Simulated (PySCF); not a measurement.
A PySCF script (with the pyscf-properties extension) for the NMR shieldings of `CO/C=C\C=C(/C)BBr`, C6H10BBrO, on a GFN2-xTB geometry:

```python
import basis_set_exchange as bse
import numpy as np
from pyscf import gto, dft
from pyscf.prop import nmr

atoms = """
C    -3.543838    0.737492   -0.759302
O    -2.155682    0.561145   -0.601616
C    -1.757034   -0.164038    0.457733
C    -0.460250   -0.410601    0.726438
C     0.604188    0.077766   -0.090428
C     1.936576   -0.123629    0.108205
C     2.397479   -0.937906    1.295033
B     2.986514    0.454692   -0.842078
Br    2.505573    1.479318   -2.342401
H    -3.675678    1.340518   -1.655589
H    -3.977660    1.261329    0.098616
H    -4.053834   -0.222608   -0.888602
H    -2.541138   -0.551990    1.101949
H    -0.232706   -1.002368    1.598384
H     0.278698    0.661726   -0.942500
H     2.069382   -0.480342    2.227907
H     1.991363   -1.948107    1.251565
H     3.481820   -1.007988    1.313960
H     4.136421    0.284843   -0.676466
"""
names = dict.fromkeys(["C", "O", "B", "Br", "H"], "pcSseg-1")
basis = {el: gto.basis.parse(bse.get_basis(n, elements=[el], fmt="nwchem")) for el, n in names.items()}
mol = gto.M(atom=atoms, basis=basis, charge=0, verbose=0)
mf = dft.RKS(mol, xc="PBE0")
mf.grids.level = 2
mf.grids.alignment = dft.numint.BLKSIZE   # the property module wants whole blocks of grid points
mf.conv_tol = 1e-9
mf.kernel()

calc = nmr.RKS(mf)   # GIAO
C = mf.mo_coeff
Co = C[:, mf.mo_occ > 0]
resp = mf.gen_response(singlet=True, hermi=2)
def vind(x):   # induced exchange potential for any number of trial vectors
    d = np.einsum("pi,xij,qj->xpq", C, 2 * x.reshape(-1, C.shape[1], Co.shape[1]), Co, optimize=True)
    return np.einsum("xpq,pi,qj->xij", resp(d - d.transpose(0, 2, 1)), C, Co, optimize=True).ravel()
mo1, _ = nmr.rhf.solve_mo1(calc, with_cphf=vind)
sigma = calc.kernel(mo1)
for i, s in enumerate(sigma):   # ppm
    w = np.linalg.eigvalsh((s + s.T) / 2)
    print("%2d %-2s iso %8.1f  s11 %8.1f  s22 %8.1f  s33 %8.1f" % (i, mol.atom_pure_symbol(i), w.mean(), *w))
```

**Question.** What does it print?

**Answer.** 
```
 0 C  iso    126.2  s11     93.3  s22    100.5  s33    184.8
 1 O  iso    213.9  s11     79.1  s22    250.2  s33    312.3
 2 C  iso     23.1  s11    -61.3  s22     40.7  s33     90.1
 3 C  iso     75.7  s11    -23.6  s22     91.2  s33    159.4
 4 C  iso     33.2  s11    -76.7  s22      9.0  s33    167.4
 5 C  iso     44.8  s11    -52.5  s22     11.3  s33    175.7
 6 C  iso    166.5  s11    155.6  s22    159.1  s33    184.9
 7 B  iso     36.2  s11     -2.3  s22     11.6  s33     99.3
 8 Br iso   2248.1  s11   1582.9  s22   2266.7  s33   2894.8
 9 H  iso     27.5  s11     23.5  s22     26.0  s33     33.0
10 H  iso     27.8  s11     24.4  s22     25.6  s33     33.5
11 H  iso     27.8  s11     24.4  s22     25.6  s33     33.5
12 H  iso     25.1  s11     22.4  s22     24.6  s33     28.3
13 H  iso     25.9  s11     23.0  s22     24.6  s33     30.1
14 H  iso     23.1  s11     17.8  s22     19.6  s33     32.0
15 H  iso     29.7  s11     25.4  s22     28.5  s33     35.0
16 H  iso     29.7  s11     25.4  s22     28.5  s33     35.0
17 H  iso     29.4  s11     25.0  s22     28.5  s33     34.6
18 H  iso     24.8  s11     21.8  s22     22.8  s33     29.7
```

These numbers come from an equivalent density-fitted implementation of the same equations, which agrees with the script to about 0.01 ppm for H and up to a few tenths of a ppm for heavy atoms, so last digits may differ.

Relativistic effects, spin–orbit coupling among them, are left out; they matter for Br and for the light atoms bonded to it.

Size and cost of the density-fitted run: 227 basis functions, 57 s wall time on 1 thread of an Arm Neoverse V2, shared host; peak memory 1 GiB.
